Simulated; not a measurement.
InH2(NMe2) (C2H8InN). The state is a singlet with charge 0. Geometry B3LYP-D4/def2-SVP, basis def2-TZVP.

```xyz
12

In    0.9016   -0.4239    1.8126
H     1.3282   -2.0833    2.0055
H     1.0786    0.9498    2.8396
N     0.0144   -0.0022    0.0122
C    -0.4352    1.3184   -0.3643
C    -0.2432   -0.9988   -1.0020
H     0.0519    1.6732   -1.2979
H    -0.2131    2.0551    0.4240
H    -1.5302    1.3505   -0.5509
H     0.1215   -1.9900   -0.6889
H    -1.3273   -1.0983   -1.2252
H     0.2530   -0.7505   -1.9647
```

```json
{"run": "A", "HOMO (eV)": "-4.95", "LUMO (eV)": "-2.12"}
{"run": "B", "HOMO (eV)": "-7.22", "LUMO (eV)": "-0.49"}
{"run": "C", "HOMO (eV)": "-4.94", "LUMO (eV)": "-1.66"}
{"run": "D", "HOMO (eV)": "-5.37", "LUMO (eV)": "-1.43"}
{"run": "E", "HOMO (eV)": "-4.79", "LUMO (eV)": "-1.91"}
{"run": "F", "HOMO (eV)": "-5.73", "LUMO (eV)": "-1.51"}
```

In the def2 sets In takes a core potential; there is no spin–orbit coupling. B3LYP takes the VWN-RPA correlation.

Problem. The runs used B3LYP, CAM-B3LYP, LDA (SPW92), PBE, r2SCAN, r2SCANh. Estimate which is which.

Solution. A LDA (SPW92) (0 % exact exchange); B CAM-B3LYP (range-separated); C r2SCAN (0 % exact exchange); D r2SCANh (10 % exact exchange); E PBE (0 % exact exchange); F B3LYP (20 % exact exchange). Exact exchange lowers occupied and raises empty levels; among semilocal functionals meta-GGAs tend to open the gap a little, and such runs are hard to tell apart. The gap grows from 2.82 eV (LDA (SPW92)) to 6.73 eV (CAM-B3LYP).

Time and hardware: 6 timed runs behind this (inputs of 12 atoms) took 1.1 to 4.3 s of wall time each (median 2.6 s), on 4 threads of Arm Neoverse V2. Among them: B3LYP-D4/def2-TZVP single point, 2.5 s. Launch command: `dft run in.yaml --threads 4 --pin off --events-out ev --progress --plain --max-ram 3916MiB`. The hosts were shared with other jobs. The program was a development build.
